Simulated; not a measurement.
Cu(en)F2 (C₂H₈CuF₂N₂). Total charge 0; doublet. Geometry r2SCAN-D4/def2-SVP.

Cartesian coordinates in Å:
```
Cu 1.562 0.621 -0.153
N 0.268 -0.627 -1.190
C -0.842 -1.020 -0.322
C -1.240 0.192 0.527
N -0.035 0.718 1.168
H -0.027 -0.163 -2.050
H 0.927 -1.361 -1.456
H -1.717 -1.413 -0.871
H -0.486 -1.828 0.339
H -1.646 0.980 -0.130
H -2.040 -0.080 1.239
H 0.215 0.234 2.032
H -0.019 1.719 1.369
F 2.262 1.975 0.835
F 2.815 0.051 -1.338
```

(1) Estimate the α-spin orbital energies around the gap (eV) with PBE-D4/def2-SVP, r2SCAN-D4/def2-TZVP, PBE0-D4/def2-TZVP, PBE0-D4/def2-TZVPD, r2SCAN0-D4/def2-TZVP.

Answers

(1) 
```csv
orbital,PBE-D4/def2-SVP,r2SCAN-D4/def2-TZVP,PBE0-D4/def2-TZVP,PBE0-D4/def2-TZVPD,r2SCAN0-D4/def2-TZVP
HOMO−9,-7.53,-8.49,-10.49,-10.55,-10.96
HOMO−8,-7.05,-8.16,-10.40,-10.46,-10.89
HOMO−7,-6.86,-7.93,-9.74,-9.81,-10.02
HOMO−6,-6.73,-7.87,-9.53,-9.57,-9.86
HOMO−5,-5.93,-6.96,-9.04,-9.13,-9.38
HOMO−4,-5.50,-6.64,-8.24,-8.36,-8.56
HOMO−3,-5.31,-6.45,-8.00,-8.12,-8.30
HOMO−2,-4.88,-6.04,-7.78,-7.89,-8.12
HOMO−1,-4.70,-5.79,-7.60,-7.70,-7.93
HOMO,-4.16,-5.23,-7.00,-7.07,-7.37
LUMO,-0.54,-0.39,-0.22,-0.71,0.17
LUMO+1,0.48,0.63,0.71,0.01,1.22
LUMO+2,0.77,0.89,1.01,0.12,1.49
LUMO+3,0.84,0.93,1.02,0.26,1.50
LUMO+4,1.74,1.64,1.91,1.08,2.28
LUMO+5,1.74,1.97,2.12,1.24,2.64
β HOMO,-4.49,-5.58,-7.37,-7.47,-7.72
β LUMO,-2.98,-3.20,-1.73,-1.79,-1.33
```

Wall-clock times with 15 atoms in the input: PBE-D4/def2-SVP single point, 4.7 s; r2SCAN-D4/def2-TZVP single point, 22 s; PBE0-D4/def2-TZVP single point, 25 s; r2SCAN0-D4/def2-TZVP single point, 35 s; PBE0-D4/def2-TZVPD single point, 40 s. They ran on 4 threads of Arm Neoverse V1. This isn't a like-for-like benchmark. The hosts were shared with other jobs. The program was a development build.
